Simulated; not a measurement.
Coupled-cluster diagnostics for TiMe3 (C₃H₉Ti).

Geometry of the doublet (PBE-D4/def2-SVP):

```xyz
13

Ti    0.354    0.144    0.230
C    -0.930    1.770    0.320
H    -1.870    1.537    0.865
H    -1.177    2.172   -0.686
H    -0.381    2.561    0.889
C     1.164   -0.250   -1.638
H     1.061   -1.317   -1.930
H     2.253   -0.012   -1.555
H     0.726    0.393   -2.432
C    -0.238   -1.522    1.316
H    -0.159   -2.460    0.725
H    -1.271   -1.424    1.714
H     0.467   -1.590    2.181
```

Correlated methods freeze 8 core orbitals; core or outer-core shells of Ti are correlated, in sets that lack core-valence functions. No other spin state of charge 0 was run.

(1) Estimate the CCSD(T) correlation energy, the shares of MP2 and (T), T1 and the reference's ⟨S²⟩ for: charge 0, doublet, own geometry in def2-SVP; and the rough time on 4 threads of Arm Neoverse V1 on a shared host.

## Answers

(1) 
```csv
state,basis,correlation (eV),MP2 share (%),(T) share (%),T1,⟨S²⟩ (pure),wall time
"charge 0, doublet, own geometry",def2-SVP,-21.383,87.6,3.3,0.022,0.77 (0.75),42 s
```
Customary marks for T1 are 0.02 (closed shells), 0.045 (open shells) and about 0.05 (3d metals). T1 exceeds 0.02 in 1 of 1 rows and 0.045 in 0; the higher it lies, the less the single-reference result can be trusted.
